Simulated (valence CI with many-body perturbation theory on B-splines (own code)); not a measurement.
**Cf⁸³⁺: magnetic and hyperfine properties of the levels**

Computed by relativistic CI+MBPT: five valence electrons over a frozen Dirac-Fock core [Ne], radial functions for each j: 11 s, 11 p, 10 d, 8 f, 5 g, 2 h, with the one-electron correlation potential Σ1 (screened to all orders), the two-electron term Σ2, the three-electron term Σ3, Breit, model QED; selected single and double excitations, second order for the rest, scaled by the run's own slope (own B-spline code, finite nucleus).

The last digits are not significant, and no measured levels were compared; by estimate large intervals hold to a few tenths of a per cent, small ones and those within an open d or f shell to about a per cent. Among the levels kept, up to 3400 cm⁻¹ of a level comes from second order outside the variational space, and about a tenth of that is noise between levels of different J, which matters for small intervals.

A/g_I is the dipole constant over the nuclear g factor μ/I (μ in nuclear magnetons, uniformly magnetised nucleus), B/Q the quadrupole constant per barn. Both hold the static response of the core; the bare values leave it out. Large factors of s and p1/2 electrons are usually good to 5 to 10 %; those of open d and f shells near neutrality can be off by tens of per cent, and small factors of p3/2, d and f electrons come from cancelling terms and can be off by a factor of two or in sign, in half-filled shells by more. B is blank for J = 1/2, where it vanishes, and for nearly pure S terms. Energies count from the lowest level.

Levels are named by their leading jj configuration (3d3/2^4 stands for four electrons in 3d with j = 3/2), which in mixed levels can hold well under half, so a name can repeat and another be missing. Letters in brackets count levels of one name in rising energy.

| Level | E (eV) | g | A/g_I (MHz) | A/g_I bare | B/Q (MHz/b) | B/Q bare |
| --- | --- | --- | --- | --- | --- | --- |
| (3s^2 3p1/2^2 3p3/2) J=3/2 | 0.0 | 1.315 | 573000 | 569000 | 1240000 | 1220000 |
| (3s^2 3p1/2^2 3d3/2) J=3/2 | 331.2 | 0.770 | 310000 | 322000 | 225000 | 230000 |
| (3s^2 3p1/2^2 3d5/2) J=5/2 | 648.0 | 1.179 | 117000 | 123000 | 205000 | 208000 |
| (3s^2 3p1/2 3p3/2^2) J=3/2 | 1415.3 | 1.444 | -1250000 | -1230000 | 41000 | 40600 |
| (3s^2 3p1/2 3p3/2^2) J=5/2 | 1430.5 | 1.173 | 2410000 | 2380000 | -1400 | -1370 |
| (3s^2 3p1/2 3p3/2^2) J=1/2 | 1453.3 | 0.628 | 9720000 | 9580000 |  |  |
| (3s 3p1/2^2 3p3/2^2) J=5/2 | 1696.3 | 1.426 | 5370000 | 5280000 | 131000 | 130000 |
| (3s^2 3p1/2 3p3/2 3d3/2) J=3/2 [a] | 1727.4 | 1.093 | -2610000 | -2550000 | -145000 | -143000 |
| (3s 3p1/2^2 3p3/2^2) J=1/2 | 1738.0 | 1.594 | 2.04e+07 | 2.01e+07 |  |  |
| (3s^2 3p1/2 3p3/2 3d3/2) J=5/2 [a] | 1740.5 | 0.956 | 1800000 | 1780000 | -83500 | -79300 |
| (3s^2 3p1/2 3p3/2 3d3/2) J=1/2 [a] | 1747.4 | 0.559 | 4670000 | 4610000 |  |  |
| (3s^2 3p1/2 3p3/2 3d3/2) J=3/2 [b] | 1750.0 | 0.929 | 1640000 | 1620000 | -604000 | -600000 |
| (3s^2 3p1/2 3p3/2 3d3/2) J=7/2 | 1756.7 | 0.992 | 1770000 | 1750000 | 1440000 | 1430000 |
| (3s^2 3p1/2 3p3/2 3d3/2) J=5/2 [b] | 1804.0 | 1.128 | -117000 | -105000 | 1300000 | 1290000 |
| (3s^2 3p1/2 3p3/2 3d3/2) J=1/2 [b] | 1824.8 | 1.661 | 7920000 | 7790000 |  |  |
| (3s^2 3p1/2 3p3/2 3d3/2) J=3/2 [c] | 1830.9 | 1.189 | -1450000 | -1420000 | 54100 | 51300 |
| (3s 3p1/2^2 3p3/2 3d3/2) J=5/2 [a] | 2022.8 | 1.221 | 4410000 | 4340000 | 380000 | 375000 |
| (3s 3p1/2^2 3p3/2 3d3/2) J=3/2 [a] | 2025.2 | 1.192 | 1430000 | 1410000 | 57300 | 53100 |
| (3s 3p1/2^2 3p3/2 3d3/2) J=1/2 [a] | 2029.8 | 2.237 | 1.32e+07 | 1.30e+07 |  |  |
| (3s^2 3p1/2 3p3/2 3d5/2) J=7/2 [a] | 2037.4 | 1.291 | -755000 | -736000 | 1340000 | 1330000 |
| (3s 3p1/2^2 3p3/2 3d3/2) J=7/2 | 2039.2 | 1.194 | 4070000 | 4010000 | 1430000 | 1420000 |
| (3s^2 3p1/2 3p3/2 3d5/2) J=9/2 | 2054.4 | 1.163 | 1340000 | 1330000 | 1430000 | 1420000 |
| (3s^2 3p1/2 3p3/2 3d5/2) J=3/2 [a] | 2057.5 | 1.303 | -1740000 | -1710000 | -487000 | -480000 |
| (3s 3p1/2^2 3p3/2 3d3/2) J=3/2 [b] | 2061.0 | 1.010 | 2740000 | 2710000 | -588000 | -582000 |
| (3s^2 3p1/2 3p3/2 3d5/2) J=5/2 [a] | 2062.4 | 1.090 | 1860000 | 1840000 | -888000 | -877000 |
| (3s^2 3p1/2 3d3/2^2) J=5/2 | 2066.1 | 0.804 | 32500 | 46600 | 450000 | 449000 |
| (3s 3p1/2^2 3p3/2 3d3/2) J=1/2 [b] | 2080.4 | 0.538 | 4960000 | 4890000 |  |  |
| (3s^2 3p1/2 3p3/2 3d5/2) J=5/2 [b] | 2084.6 | 1.284 | -814000 | -794000 | -42900 | -40400 |
| (3s^2 3p1/2 3p3/2 3d5/2) J=7/2 [b] | 2090.2 | 1.124 | 1600000 | 1580000 | -111000 | -107000 |
| (3s^2 3p1/2 3p3/2 3d5/2) J=3/2 [b] | 2103.1 | 0.928 | 3060000 | 3020000 | 117000 | 117000 |
| (3s 3p1/2^2 3p3/2 3d3/2) J=5/2 [b] | 2103.9 | 0.853 | 61900 | 74600 | 492000 | 491000 |
| (3s^2 3p1/2 3p3/2 3d5/2) J=1/2 | 2106.8 | 1.215 | -3250000 | -3190000 |  |  |
| (3s^2 3p1/2 3d3/2^2) J=1/2 | 2161.3 | 0.626 | 9440000 | 9290000 |  |  |
| (3s^2 3p1/2 3d3/2^2) J=3/2 | 2169.4 | 0.804 | -1520000 | -1480000 | -113000 | -111000 |
| (3s 3p1/2^2 3p3/2 3d5/2) J=9/2 | 2317.6 | 1.315 | 3150000 | 3100000 | 1430000 | 1420000 |
| (3s 3p1/2^2 3p3/2 3d5/2) J=5/2 | 2343.6 | 1.345 | 4860000 | 4790000 | -685000 | -678000 |
| (3s 3p1/2^2 3p3/2 3d5/2) J=7/2 [a] | 2353.2 | 1.260 | 2040000 | 2010000 | 586000 | 584000 |
| (3s 3p1/2^2 3p3/2 3d5/2) J=3/2 [a] | 2359.5 | 1.103 | -3210000 | -3140000 | -684000 | -677000 |
| (3s 3p1/2^2 3d3/2^2) J=3/2 | 2365.1 | 0.495 | -4830000 | -4730000 | 4170 | 4470 |
| (3s 3p1/2^2 3p3/2 3d5/2) J=7/2 [b] | 2372.3 | 1.157 | -568000 | -547000 | 578000 | 577000 |

Cost: the calculation behind this took 2.7 min of wall time on one thread of Arm Neoverse V1. The host was shared with other jobs.
